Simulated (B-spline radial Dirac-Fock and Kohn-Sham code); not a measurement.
# Form factor and incoherent scattering function of Cm⁴⁴⁺

System: the Cm⁴⁴⁺ ion, configuration 1s2 2s2 2p6 3s2 3p6 3d10 4s2 4p6 4d10 4f6.

Input of the calculation (task.json; shells as n, l, electrons):

```json
{"items": [{
  "Z": 96,
  "q": 44,
  "cfg": [[1, 0, 2], [2, 0, 2], [2, 1, 6], [3, 0, 2], [3, 1, 6], [3, 2, 10], [4, 0, 2], [4, 1, 6], [4, 2, 10], [4, 3, 6]],
  "A": 247,
  "rrms": 5.8153,
  "do": ["scatter"],
  "s": [0.0, 0.04, 0.05, 0.06, 0.08, 0.1, 0.12, 0.15, 0.19, 0.24, 0.31, 0.39, 0.49, 0.62, 0.79, 0.99, 1.26, 1.59, 2.01, 2.54, 3.21, 4.06, 5.14],
  "pz": [0, 0.1, 0.15, 0.21, 0.31, 0.44, 0.64, 0.93, 1.3, 2.0, 2.8, 4.1, 6.0, 8.7, 13.0, 18.0, 26.0, 38.0, 56.0, 81.0, 120.0],
  "hv_scatter": [1000, 8047.8, 10000, 17479.3, 20000, 30000, 100000, 500000]
}]}
```

Run with: `python xray_run.py task.json out`

Calculated with a B-spline atomic structure program, using Dirac-Fock densities. f₀ is the Fourier transform of the spherical electron density, S the Waller-Hartree incoherent function, and s = sin θ/λ.

```csv
s (Å⁻¹),f₀,S
0,52.000,0.000
0.04,51.966,0.026
0.05,51.946,0.040
0.06,51.923,0.057
0.08,51.863,0.102
0.1,51.786,0.159
0.12,51.693,0.228
0.15,51.521,0.356
0.19,51.235,0.567
0.24,50.787,0.896
0.31,50.000,1.471
0.39,48.887,2.274
0.49,47.214,3.461
0.62,44.656,5.234
0.79,40.868,7.775
0.99,36.153,10.837
1.26,30.066,14.752
1.59,23.954,18.990
2.01,18.741,23.618
2.54,15.122,28.481
3.21,12.351,33.173
4.06,9.388,37.289
5.14,6.657,40.840
```

f₀ starts at the number of electrons, 52, and has fallen to half at s ≈ 1.48 Å⁻¹. The sum of ⟨r²⟩ over the electrons is 2.908 bohr².
